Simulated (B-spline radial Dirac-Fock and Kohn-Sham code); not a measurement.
Db: K-LL lines in intermediate coupling

System: the free dubnium atom in the configuration [Rn] 5f14 6d4 7s1 (an excited configuration).

The computed values come from a radial finite-basis atomic code: Dirac-Fock ΔSCF + Breit + QED. The two-hole levels come from diagonalising the Coulomb interaction among the jj configurations; intensities are independent-particle Coulomb rates. Kinetic energies are from the vacuum level. Correlation energy is missing from these numbers. Open outer shells are spectators and are not coupled to the holes. The rates lack the Breit term, which in heavy atoms raises K-L1L1 and K-L1L2. Labels follow the leading weight; the literature often keeps the label of the LS limit.

```
kinetic energy (eV)  J  leading jj holes (weight)  leading LS term (weight)  intensity (%)
            96534.1  0                L1L1 (1.00)                ¹S0 (1.00)           19.4
            97549.0  1                L1L2 (1.00)                ³P1 (0.66)           29.7
            97613.1  0                L1L2 (1.00)                ³P0 (1.00)            6.3
            98425.6  0                L2L2 (1.00)                ³P0 (0.66)            2.1
           105030.1  1                L1L3 (1.00)                ¹P1 (0.66)            8.6
           105162.4  2                L1L3 (1.00)                ³P2 (1.00)            3.1
           106040.1  2                L2L3 (1.00)                ¹D2 (0.67)           24.3
           106076.1  1                L2L3 (1.00)                ³P1 (1.00)            0.3
           113510.5  0                L3L3 (1.00)                ¹S0 (0.66)            0.4
           113587.6  2                L3L3 (1.00)                ³P2 (0.67)            5.7
```

The strongest line, by its leading LS label ³P1, lies at 97549.0 eV. The mean weight of the leading component is 1.00 in jj and 0.80 in LS coupling, so jj labels describe these levels better.
